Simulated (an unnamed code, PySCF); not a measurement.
Reaction R1 → P1, each structure at its B3LYP-D3(BJ)/def2-TZVP stationary point, reached from a drawn start; harmonic modes at that level show minima.
R1, BFH6OSi (SMILES BO[SiH3].F) (charge 0, multiplicity 1):
```tsv
atom	x (Å)	y (Å)	z (Å)
Si	-1.3635	0.1835	0.1390
O	0.3015	-0.0208	-0.0206
B	1.3368	0.7683	0.3711
H	-1.8686	-0.9587	0.9214
H	-1.9331	0.1877	-1.2201
H	-1.6152	1.4634	0.8315
H	1.1093	1.7992	0.9307
H	2.4405	0.3898	0.1347
F	0.8526	-2.3171	-1.2651
H	0.7396	-1.4952	-0.8225
```
P1, BFH6OSi (SMILES BO.F[SiH3]) (charge 0, multiplicity 1):
```tsv
atom	x (Å)	y (Å)	z (Å)
Si	-1.4899	0.8953	0.8029
F	-0.0706	0.4487	1.4461
H	-1.2084	1.8327	-0.2991
H	-2.1672	-0.3218	0.3209
H	-2.2623	1.5482	1.8775
O	1.9970	-0.8977	-0.0258
B	1.4142	-0.9861	-1.2347
H	1.4460	-0.4603	0.6380
H	0.3114	-0.5459	-1.4159
H	2.0298	-1.5133	-2.1098
```

P less R. No zero-point or thermal terms. One arrangement of each flexible species, with no search for the lowest. No counterpoise correction.

Cores are frozen in the correlated methods. CBS(a, b) extrapolates the correlation energy as X⁻³ and adds the Hartree–Fock energy of set b.

Programs: unnamed code (Gaussian orbitals); PySCF for the D3/D4 terms. No computed number here is a measurement.

PBE/def2-TZVPPD gives -8.66 kcal/mol for the reaction energy.

**Question.** Predict the shift from PBE, with its sign, for: PBE-D3(BJ)/def2-TZVPPD, r2SCAN/def2-TZVPPD, PBE0/def2-TZVPPD, wB97M-V/def2-TZVPPD, B2PLYP/def2-TZVPPD, MP2/CBS(aug-cc-pV(T+d)Z, aug-cc-pV(Q+d)Z), MP2/CBS(aug-cc-pV(T+d)Z, aug-cc-pV(Q+d)Z) + ΔCCSD(T)/aug-cc-pV(T+d)Z.

**Answer.** PBE-D3(BJ)/def2-TZVPPD 0.45; r2SCAN/def2-TZVPPD -0.47; PBE0/def2-TZVPPD 0.23; wB97M-V/def2-TZVPPD -0.09; B2PLYP/def2-TZVPPD 0.00; MP2/CBS(aug-cc-pV(T+d)Z, aug-cc-pV(Q+d)Z) 0.92; MP2/CBS(aug-cc-pV(T+d)Z, aug-cc-pV(Q+d)Z) + ΔCCSD(T)/aug-cc-pV(T+d)Z 0.36 kcal/mol. 4 of 7 lie above PBE; the widest gap is to MP2/CBS(aug-cc-pV(T+d)Z, aug-cc-pV(Q+d)Z).

The unnamed code is a program for electronic structure.
